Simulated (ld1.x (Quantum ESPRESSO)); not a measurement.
Fr (Z = 87): ultrasoft pseudisation with PBE, scalar-relativistic reference atom.

ld1.x (Quantum ESPRESSO) 7.5 was run on this input:

```
&input
   title='Fr', zed=87., rel=1, dft='PBE', iswitch=3,
   config='[Rn] 6d-2 7s1 7p0',
   nld=3, rlderiv=5.35, eminld=-4.0, emaxld=5.0, deld=0.02
 /
 &inputp
   pseudotype=3, tm=.true., lloc=-1, rcloc=3.25,
   nlcc=.false.,
   which_augfun='PSQ', rmatch_augfun_nc=.true.,
   file_pseudopw='Fr.UPF', file_wfcaegen='ae.wfc', file_wfcncgen='nc.wfc', file_beta='beta', file_chi='chi', file_wfcusgen='us.wfc'
 /
5
6S  1  0   2.00   0.00  2.30  2.90  0.0
7S  2  0   1.00   0.00  2.30  2.90  0.0
6P  2  1   6.00   0.00  3.70  4.70  0.0
7P  3  1   0.00   0.00  3.70  4.70  0.0
6D  3  2  -2.00  -0.10  3.65  4.95  0.0
 &test
   configts(1)='6s2 6p6 7s1 7p0'
 /
```

Command:

```bash
ld1.x < Fr.in > Fr.out
```

Output (shortened: banner, matrices, multipoles, cross overlaps and the repeated all-electron block are left out):

```
Program LD1 v.7.5

     !!!!!!!!!!!!!!!!!!! WARNING !!!!!!!!!!!!!!!!!!!!!!!
     Message from routine ld1_readin:
     US requires at least two energies per channel 6D
     !!!!!!!!!!!!!!!!!!!!!!!!!!!!!!!!!!!!!!!!!!!!!!!!!!!
     --------------------------- All-electron run ----------------------------

     Fr
     scalar relativistic calculation

     atomic number is 87.00
     dft =PBE   lsd =0 sic =0 latt =0  beta=0.20 tr2=1.0E-14
     Exchange-correlation= PBE
                           (   1   4   3   4   0   0   0)
     mesh =1287 r(mesh) = 100.39294 a.u. xmin = -7.00 dx = 0.01250
     1 Ry =  13.60569312 eV, c = 137.03599908

     n l     nl                  e(Ry)          e(Ha)          e(eV)
     1 0     1S 1( 2.00)     -7454.2557     -3727.1278   -101420.3152
     2 0     2S 1( 2.00)     -1363.6448      -681.8224    -18553.3321
     2 1     2P 1( 6.00)     -1152.1225      -576.0612    -15675.4247
     3 0     3S 1( 2.00)      -336.3703      -168.1851     -4576.5508
     3 1     3P 1( 6.00)      -276.7859      -138.3930     -3765.8646
     4 0     4S 1( 2.00)       -81.3830       -40.6915     -1107.2723
     4 1     4P 1( 6.00)       -61.8903       -30.9452      -842.0611
     3 2     3D 1(10.00)      -220.7715      -110.3858     -3003.7498
     5 0     5S 1( 2.00)       -16.3009        -8.1504      -221.7846
     5 1     5P 1( 6.00)       -10.5502        -5.2751      -143.5433
     4 2     4D 1(10.00)       -40.8189       -20.4095      -555.3701
     6 0     6S 1( 2.00)        -2.0914        -1.0457       -28.4553
     5 2     5D 1(10.00)        -4.2350        -2.1175       -57.6198
     4 3     4F 1(14.00)       -17.9464        -8.9732      -244.1736
     6 1     6P 1( 6.00)        -0.8972        -0.4486       -12.2075
     7 0     7S 1( 1.00)        -0.1594        -0.0797        -2.1693
     7 1     7P 1( 0.00)        -0.0445        -0.0223        -0.6055

     final scf error:  1.7E-15 reached in  26 iterations

     Etot =  -48517.208602 Ry,  -24258.604301 Ha, -660110.251428 eV

     Ekin =   55907.774861 Ry,   27953.887430 Ha,  760664.027947 eV
     Encl = -121919.753412 Ry,  -60959.876706 Ha,-1658802.750553 eV
     Eh   =   18350.519882 Ry,    9175.259941 Ha,  249671.542162 eV
     Exc  =    -855.749933 Ry,    -427.874967 Ha,  -11643.070984 eV

     normalization and overlap integrals

     s(1S/1S) =  1.000000  <r> =   0.0148  <r2> =    0.0003  r(max) =   0.0090
     s(2S/2S) =  1.000000  <r> =   0.0622  <r2> =    0.0046  r(max) =   0.0528
     s(2P/2P) =  1.000000  <r> =   0.0572  <r2> =    0.0040  r(max) =   0.0443
     s(3S/3S) =  1.000000  <r> =   0.1604  <r2> =    0.0295  r(max) =   0.1491
     s(3P/3P) =  1.000000  <r> =   0.1635  <r2> =    0.0310  r(max) =   0.1491
     s(4S/4S) =  1.000000  <r> =   0.3501  <r2> =    0.1382  r(max) =   0.3317
     s(4P/4P) =  1.000000  <r> =   0.3751  <r2> =    0.1597  r(max) =   0.3531
     s(3D/3D) =  1.000000  <r> =   0.1484  <r2> =    0.0258  r(max) =   0.1220
     s(5S/5S) =  1.000000  <r> =   0.7497  <r2> =    0.6284  r(max) =   0.7023
     s(5P/5P) =  1.000000  <r> =   0.8475  <r2> =    0.8070  r(max) =   0.7859
     s(4D/4D) =  1.000000  <r> =   0.3914  <r2> =    0.1764  r(max) =   0.3576
     s(6S/6S) =  1.000000  <r> =   1.7622  <r2> =    3.4830  r(max) =   1.5826
     s(5D/5D) =  1.000000  <r> =   1.0341  <r2> =    1.2213  r(max) =   0.9018
     s(4F/4F) =  1.000000  <r> =   0.3972  <r2> =    0.1863  r(max) =   0.3156
     s(6P/6P) =  1.000000  <r> =   2.2592  <r2> =    5.7989  r(max) =   1.9330
     s(7S/7S) =  1.000000  <r> =   5.5138  <r2> =   34.7146  r(max) =   4.5795
     s(7P/7P) =  1.000000  <r> =   8.5605  <r2> =   84.0923  r(max) =   7.0048

     ------------------------ End of All-electron run ------------------------

     --------------------- Generating US pseudopotential ---------------------

      Generating local potential from pseudized AE potential:
      Matching radius rcloc =   3.2500

      Local pseudo, rcloc= 3.268 Estimated cut-off energy=     2.35 Ry
      Wfc-us  6S rcutus= 2.884  Estimated cut-off energy=     6.69 Ry
      Wfc-us  7S rcutus= 2.884  Estimated cut-off energy=    13.46 Ry
      Wfc-us  6P rcutus= 4.755  Estimated cut-off energy=     3.95 Ry
      Wfc-us  7P rcutus= 4.755  Estimated cut-off energy=     7.39 Ry
      Wfc-us  6D rcutus= 4.998  Estimated cut-off energy=     4.27 Ry

     Q pseudized with Bessel functions
     Expected ecutrho=      66.6321 due to l1=  0   l2=  2

     ------------------- End of pseudopotential generation -------------------

     Computing logarithmic derivative in   5.35409
     Computing logarithmic derivative in   5.35409
     Computing the partial wave expansion
     R is outside the sphere for l=    0 j= 0.00
     R is outside the sphere for l=    0 j= 0.00
     R is outside the sphere for l=    1 j= 0.00
     R is outside the sphere for l=    1 j= 0.00
     R is outside the sphere for l=    2 j= 0.00

     ---------------------- Testing the pseudopotential ----------------------

     Fr
     scalar relativistic calculation

     atomic number is 87.00   valence charge is  9.00
     dft =PBE   lsd =0 sic =0 latt =0  beta=0.20 tr2=1.0E-14
     mesh =1287 r(mesh) = 100.39294 xmin = -7.00 dx = 0.01250

     n l     nl             e AE (Ry)        e PS (Ry)    De AE-PS (Ry)
     1 0     6S   1( 2.00)       -2.09143       -2.09142       -0.00001
     2 1     6P   1( 6.00)       -0.89723       -0.89723       -0.00001
     2 0     7S   1( 1.00)       -0.15944       -0.15944       -0.00000
     3 1     7P   1( 0.00)       -0.04450       -0.04450       -0.00000

     eps = 7.9E-15  iter =  7

     Etot =  -48517.208602 Ry,  -24258.604301 Ha, -660110.251428 eV
     Etotps =   -39.486029 Ry,     -19.743014 Ha,    -537.234793 eV

     Ekin =       5.009180 Ry,       2.504590 Ha,      68.153368 eV
     Encl =     -74.172415 Ry,     -37.086207 Ha,   -1009.167113 eV
     Ehrt =      31.519295 Ry,      15.759647 Ha,     428.841850 eV
     Ecxc =      -5.919183 Ry,      -2.959591 Ha,     -80.534583 eV
     Epseu=       4.077094 Ry,       2.038547 Ha,      55.471686 eV

     ---------------------- End of pseudopotential test ----------------------
```

Note: ghost state, extra bound levels that the all-electron valence spectrum of the same l lacks: d at -1.02 eV (p not tested). A true bound ghost makes a file unfit for plane-wave use. Its overlap operator is not positive definite in a basis up to 400 Ry (lowest eigenvalue p -1.27), so the file is unfit for use: the generalised eigenproblem breaks down once the basis is large enough, and its test numbers describe a broken file.

Generation and configuration tests took about 1.5 s on one core of a shared server CPU.

Transferability test of the new file with ld1.x, input:

```
&input
   title='Fr', zed=87., rel=1, dft='PBE', iswitch=2,
   config='[Rn] 6d-2 7s1 7p0'
 /
 &test
   file_pseudo='Fr.UPF', nconf=6,
   configts(1)='6s2 6p6 7s1 7p0',
   configts(2)='6s2 6p6 7s0 7p0',
   configts(3)='6s2 6p6 7s0.5 7p0',
   configts(4)='6s2 6p6 7s0 7p1',
   configts(5)='6s2 6p5 7s1 7p0',
   configts(6)='6s1 6p6 7s1 7p0'
 /
```

```bash
ld1.x < Fr.test.in > Fr.test.out
```

Pseudopotential blocks of its output, shortened (energy terms left out; the distinct warnings before each block abridged to one line each):

```
     ---------------------- Testing the pseudopotential ----------------------

     n l     nl             e AE (Ry)        e PS (Ry)    De AE-PS (Ry)
     1 0     6S   1( 2.00)       -2.09143       -2.09142       -0.00001
     2 1     6P   1( 6.00)       -0.89723       -0.89723       -0.00001
     2 0     7S   1( 1.00)       -0.15944       -0.15944       -0.00000
     3 1     7P   1( 0.00)       -0.04450       -0.04450       -0.00000

     eps = 7.9E-15  iter =  7

     Etot =  -48517.208602 Ry,  -24258.604301 Ha, -660110.251427 eV
     Etotps =   -39.486029 Ry,     -19.743014 Ha,    -537.234793 eV

     ---------------------- End of pseudopotential test ----------------------

          Warning: n=2, l=1 expected 0 nodes, found 1
     ---------------------- Testing the pseudopotential ----------------------

     n l     nl             e AE (Ry)        e PS (Ry)    De AE-PS (Ry)
     1 0     6S   1( 2.00)       -2.47981       -2.49358        0.01377  !
     2 1     6P   1( 6.00)       -1.27992       -1.29213        0.01221  !
     2 0     7S   1( 0.00)       -0.43689       -0.43999        0.00311
     3 1     7P   1( 0.00)       -0.24530       -0.25727        0.01197  !

     eps = 4.4E-15  iter = 19

     Etot =  -48516.911994 Ry,  -24258.455997 Ha, -660106.215868 eV
     Etotps =   -39.188565 Ry,     -19.594282 Ha,    -533.187589 eV
     dEtot_ae =       0.296608 Ry
     dEtot_ps =       0.297464 Ry,   Delta E=      -0.000856 Ry

     ---------------------- End of pseudopotential test ----------------------

          ---------------------- Testing the pseudopotential ----------------------

     n l     nl             e AE (Ry)        e PS (Ry)    De AE-PS (Ry)
     1 0     6S   1( 2.00)       -2.27376       -2.27623        0.00246
     2 1     6P   1( 6.00)       -1.07753       -1.08009        0.00256
     2 0     7S   1( 0.50)       -0.29443       -0.29495        0.00052
     3 1     7P   1( 0.00)       -0.14746       -0.14951        0.00205

     eps = 2.0E-15  iter = 14

     Etot =  -48517.095869 Ry,  -24258.547934 Ha, -660108.717608 eV
     Etotps =   -39.373211 Ry,     -19.686606 Ha,    -535.699832 eV
     dEtot_ae =       0.112734 Ry
     dEtot_ps =       0.112818 Ry,   Delta E=      -0.000084 Ry

     ---------------------- End of pseudopotential test ----------------------
```

The test run then stopped with an error in chargeps: “negative rho”.
